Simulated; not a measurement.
Values are calculated unless marked as measured or tabulated.
All-electron atom: Th LI in [Kr] 4d4.

Level of theory: scalar-relativistic Kohn-Sham, PBE, spin-unpolarised, spherical densities, point nucleus (a radial shooting solver on a logarithmic mesh with Libxc functionals).

Energy parts (hartree):
| part | energy |
|---|---|
| total | -24654.5726 |
| kinetic | 29064.1661 |
| electron-nucleus | -58322.7551 |
| Hartree | 4953.4775 |
| exchange-correlation | -349.4610 |

Orbitals (lengths in bohr, moments of r in powers of bohr; <r^-3> diverges for s and p1/2; r(max) is where P^2 peaks):
orbital  occ.  eigenvalue (hartree)  <1/r>    r(max)      <r^2>  <r^-3>
1s          2             -4138.309  118.3  0.008437  0.0002779       -
2s          2             -843.4346  27.87   0.04990   0.004161       -
2p          6             -720.7577  23.50   0.04242   0.003683   43360
3s          2             -278.5740  10.40    0.1404    0.02613       -
3p          6             -244.1093  9.173    0.1425    0.02760   10720
3d         10             -214.1256  8.528    0.1161    0.02273    1217
4s          2             -127.4792  4.957    0.3000     0.1050       -
4p          6             -114.9071  4.487    0.3145     0.1156    3535
4d          4             -103.0286  4.181    0.3090     0.1154   394.3
5s          0             -72.56784  2.836    0.5401     0.3083       -
5p          0             -66.89521  2.620    0.5689     0.3401    1538

The highest occupied level is 4d at -2803.6 eV. Summed over all electrons, <r^2> = 1.842 bohr^2, which gives a Langevin (diamagnetic) susceptibility term of -1.46 x 10^-6 cm^3/mol.

The run behind this took 0.13 s on one thread (processor not recorded).
